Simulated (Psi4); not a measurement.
Someone meant to run WB97X/def2-SV(P) run with Psi4 1.11 on hydrogen iodide (HI), singlet, at a GFN2-xTB geometry (core potentials on I).

The Psi4 input:
```
memory 2 GB

molecule {
0 3
  I    -0.00000000   -0.00000000   -0.02909860
  H     0.00000000    0.00000000    1.54222583
}

set basis def2-sv(p)
set reference uks

energy('wb97x')
print_variables()
```

Output, abridged:

```
   => Loading Basis Set <=

    Name: DEF2-SV(P)
    Role: ORBITAL
    Keyword: BASIS

    !!!  WARNING: ECP capability is in beta. Please check occupations closely.  !!!

         ---------------------------------------------------------
                                   SCF
               by Justin Turney, Rob Parrish, Andy Simmonett
                          and Daniel G. A. Smith
                              UKS Reference
         ---------------------------------------------------------

  ==> Geometry <==

    Molecular point group: c2v
    Full point group: C_inf_v

    Geometry (in Angstrom), charge = 0, multiplicity = 3:

       Center              X                  Y                   Z               Mass
    ------------   -----------------  -----------------  -----------------  -----------------
         I            0.000000000000     0.000000000000    -0.012380514871   126.904471900000
         H            0.000000000000     0.000000000000     1.558943915129     1.007825032230

  Running in c2v symmetry.

  Rotational constants: A = ************  B =      6.82834  C =      6.82834 [cm^-1]
  Rotational constants: A = ************  B = 204708.41907  C = 204708.41907 [MHz]
  Nuclear repulsion =    8.419286312979937

  Charge       = 0
  Multiplicity = 3
  Electrons    = 26
  Nalpha       = 14
  Nbeta        = 12

  ==> Algorithm <==

  SCF Algorithm Type is DF.
  DIIS enabled.
  MOM disabled.
  Fractional occupation disabled.
  Guess Type is SAD.
  Energy threshold   = 1.00e-06
  Density threshold  = 1.00e-06
  Integral threshold = 1.00e-12

  ==> Primary Basis <==

  Basis Set: DEF2-SV(P)
    Blend: DEF2-SV(P)
    Number of shells: 12
    Number of basis functions: 28
    Number of Cartesian functions: 30
    Spherical Harmonics?: true
    Max angular momentum: 2

  Core potential: DEF2-SV(P)
    Number of shells: 4
    Number of ECP primitives: 29
    Number of ECP core electrons: 28
    Max angular momentum: 3

  ==> DFT Potential <==

   => LibXC <=

    Version 7.1.2
    S. Lehtola, C. Steigemann, M. J. T. Oliveira, and M. A. L. Marques,  SoftwareX 7, 1–5 (2018) (10.1016/j.softx.2017.11.002)

   => Composite Functional: WB97X <=

    wB97X Hyb-GGA Exchange-Correlation Functional

    J.-D. Chai and M. Head-Gordon,  J. Chem. Phys. 128, 084106 (2008) (10.1063/1.2834918)

    Deriv               =              1
    GGA                 =           TRUE
    Meta                =          FALSE

    Exchange Hybrid     =           TRUE
[...]
   @S^2 Expected:                2.000000000E+00
   @S^2 Observed:                2.003306133E+00
   @S   Expected:                1.000000000E+00
   @S   Observed:                1.000000000E+00

    Orbital Energies [Eh]
    ---------------------

    Alpha Occupied:

[...]
    Alpha Virtual:

[...]
    Beta Occupied:

[...]
    Beta Virtual:

[...]
      14A1    56.453200

    Final Occupation by Irrep:
             A1    A2    B1    B2
    DOCC [     6,    1,    3,    2 ]
    SOCC [     1,    0,    0,    1 ]
    NA   [     7,    1,    3,    3 ]
    NB   [     6,    1,    3,    2 ]

  @DF-UKS Final Energy:  -298.12579710559669

   => Energetics <=

    Nuclear Repulsion Energy =              8.4192863129799367
    One-Electron Energy =                -533.9209359870080789
    Two-Electron Energy =                 243.1358368768272555
    DFT Exchange-Correlation Energy =     -15.7599843083958433
    Empirical Dispersion Energy =           0.0000000000000000
    VV10 Nonlocal Energy =                  0.0000000000000000
    Total Energy =                       -298.1257971055966891

  UHF NO Occupations:
  HONO-2 :    6 A1 1.9990474
  HONO-1 :    7 A1 1.0000000
  HONO-0 :    3 B2 1.0000000
  LUNO+0 :    8 A1 0.0009526
  LUNO+1 :    9 A1 0.0004670
  LUNO+2 :    4 B1 0.0002066
  LUNO+3 :    4 B2 0.0000135

Computation Completed

Properties will be evaluated at   0.000000,   0.000000,   0.000000 [a0]

Properties computed using the SCF density matrix

 Multipole Moments:

 ------------------------------------------------------------------------------------
     Multipole            Electronic (a.u.)      Nuclear  (a.u.)        Total (a.u.)
 ------------------------------------------------------------------------------------

 L = 1.  Multiply by 2.5417464519 to convert [e a0] to [Debye]
 Dipole X            :          0.0000000            0.0000000            0.0000000
 Dipole Y            :          0.0000000            0.0000000            0.0000000
 Dipole Z            :         -2.8072563            2.3610825           -0.4461738
 Magnitude           :                                                    0.4461738

 ------------------------------------------------------------------------------------

  Variable Map:
  ----------------------------------------------------------------------------
[...]
  Array Variable Map:
  ----------------------------------------------------------------------------
[...]
[...]
```

Q: What went wrong, and how is it mended?

A: The multiplicity was typed as 3. The run ends without an error, but with the wrong result: -298.12580 Eh against -298.32888 Eh for the correct input (127.4 kcal/mol). Mend: 0 1.
```diff
 molecule {
-0 3
+0 1
 set basis def2-sv(p)
-set reference uks
```
